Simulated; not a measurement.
Ds I, 110 electrons, occupied as [Rn] 5f14 6d7 7s1 7d2 (a chosen configuration; the ground configuration is not known). Calculated with a radial shooting solver on a logarithmic mesh with Libxc functionals: scalar-relativistic Kohn-Sham, r2SCAN, spin-polarised, spherical densities, finite nucleus; open shells are filled with parallel spins first (spin-orbit coupling, left out, can overturn this in heavy ions); meta-GGA in the generalised Kohn-Sham scheme; Fermi nuclear charge, rms radius 6.05 fm (estimated from 0.836 A^(1/3) + 0.57 fm).

Local quantities along the radius. ELF = 1/(1 + alpha^2) is the electron localisation function; alpha = (tau - tau_W)/tau_unif compares the Pauli kinetic energy density with that of the uniform gas (summed over spins). tau is taken from the large components.

r (bohr),ELF,alpha
0.001087,1.000,0.01949
0.001286,0.999,0.02268
0.001533,0.999,0.02701
0.001814,0.999,0.03249
0.002163,0.998,0.04030
0.002559,0.997,0.05070
0.003051,0.996,0.06636
0.003609,0.992,0.08849
0.004304,0.985,0.1240
0.005132,0.968,0.1807
0.006071,0.933,0.2683
0.007239,0.851,0.4177
0.008564,0.708,0.6415
0.01021,0.517,0.9660
0.01208,0.379,1.280
0.0144,0.334,1.412
0.01704,0.391,1.248
0.02032,0.532,0.9372
0.02404,0.671,0.7005
0.02866,0.748,0.5805
0.0339,0.740,0.5932
0.04043,0.629,0.7685
0.04821,0.442,1.125
0.05703,0.347,1.371
0.068,0.431,1.148
0.08044,0.606,0.8069
0.09592,0.696,0.6603
0.1135,0.625,0.7745
0.1353,0.411,1.197
0.1601,0.342,1.388
0.1909,0.527,0.9466
0.2258,0.690,0.6708
0.2692,0.670,0.7014
0.321,0.440,1.127
0.3798,0.287,1.577
0.4528,0.474,1.054
0.5357,0.644,0.7436
0.6388,0.612,0.7964
0.7556,0.500,0.9995
0.901,0.443,1.122
1.066,0.487,1.027
1.271,0.542,0.9186
1.503,0.537,0.9282
1.793,0.489,1.021
2.121,0.430,1.151
2.529,0.331,1.420
3.016,0.153,2.354
3.567,0.035,5.242
4.254,0.029,5.828
5.032,0.083,3.324
6,0.154,2.340
7.098,0.181,2.124
8.464,0.160,2.290
10.01,0.106,2.908
11.94,0.046,4.544
14.12,0.013,8.618
16.84,0.002,21.64
19.92,0.000,67.19

On this mesh the ELF has minima near r = 0.014, 0.057, 0.16, 0.38, 0.90, 4.3 bohr, which separate the shells, and maxima near 0.029 (0.75), 0.096 (0.70), 0.23 (0.69), 0.54 (0.64), 1.3 (0.54), 7.1 (0.18).

Self-consistent cycle (total energy in hartree, residual of the potential): 1: -44673.47741, 2e+01; 2: -44678.72119, 9e+00; 3: -44679.29929, 2e+00; 4: -44679.15956, 2e-01; 5: -44679.27905, 1e-02; 6: -44679.29073, 4e-03; 7: -44679.29067, 1e-03; 8: -44679.29080, 2e-04; 9: -44679.29080, 7e-05; 10: -44679.29079, 4e-05; 11: -44679.29080, 1e-05; 12: -44679.29080, 7e-06.

The calculation behind this needed 0.35 s on one thread (processor not recorded).
